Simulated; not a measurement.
The dubnium anion Db- inside a hard spherical wall (all orbitals vanish at R), configuration held at [Rn] 5f14 6d4 7s2 and not refilled when levels cross. All-electron calculation, scalar-relativistic Kohn-Sham, PBEsol, spin-polarised, spherical densities, finite nucleus; open shells are filled with parallel spins first (spin-orbit coupling, left out, can overturn this in heavy ions); Fermi nuclear charge, rms radius 5.96 fm (estimated from 0.836 A^(1/3) + 0.57 fm). Program: a radial shooting solver on a logarithmic mesh with Libxc functionals. Eigenvalues in eV for spin up, with the zero of energy where the potential of the charges vanishes at infinity; a dash marks a level that is unbound or too diffuse for the functional's potential to be trusted. A positive occupied level is held by the wall or, in an anion where self-interaction has pushed it up, behind a barrier. The pressure on the wall is -dE/dV.

| R (bohr) | E (hartree) | kinetic (hartree) | e(6p) | e(5f) | e(7s) | e(6d) | e(7p, empty) | e(7d, empty) | pressure (GPa) |
|---|---|---|---|---|---|---|---|---|---|
| 20 | -39439.3794 | 49631.562 | -31.298 | -17.376 | -1.811 | 1.855 | 1.990 | 2.529 | 0.00137 |
| 15 | -39439.3779 | 49631.556 | -31.007 | -17.081 | -1.582 | 2.103 | 2.452 | 3.776 | 0.00487 |
| 8 | -39439.3486 | 49631.675 | -29.435 | -15.472 | -0.468 | 3.431 | 4.515 | 10.042 | 0.768 |
| 7 | -39439.3154 | 49631.829 | -28.455 | -14.459 | 0.262 | 4.270 | 5.773 | 13.052 | 2.38 |
| 6 | -39439.2327 | 49632.191 | -26.720 | -12.644 | 1.690 | 5.800 | 8.175 | 18.190 | 8.37 |
| 5 | -39439.0071 | 49633.093 | -23.631 | -9.345 | 4.769 | 8.745 | 13.269 | 27.835 | 34.4 |
| 4 | -39438.3005 | 49635.750 | -18.055 | -3.165 | 12.476 | 14.944 | 25.747 | 48.350 | 183 |
| 3 | -39435.3283 | 49647.305 | -5.574 | 11.062 | 38.041 | 31.569 | 64.109 | 102.29 | 1620 |
| 2.5 | -39429.9418 | 49668.461 | 9.935 | 27.693 | 75.969 | 53.368 | 115.72 | 167.96 | 6570 |
| 1.5 | -39342.2483 | 49978.921 | 180.12 | 156.82 | 473.59 | 278.44 | 588.84 | 703.96 | 296000 |

Timing: 10 timed runs behind this needed 0.32 to 0.49 s of wall time each (median 0.36 s), on one thread of Arm Neoverse V2. The hosts were shared, so the times are rough.
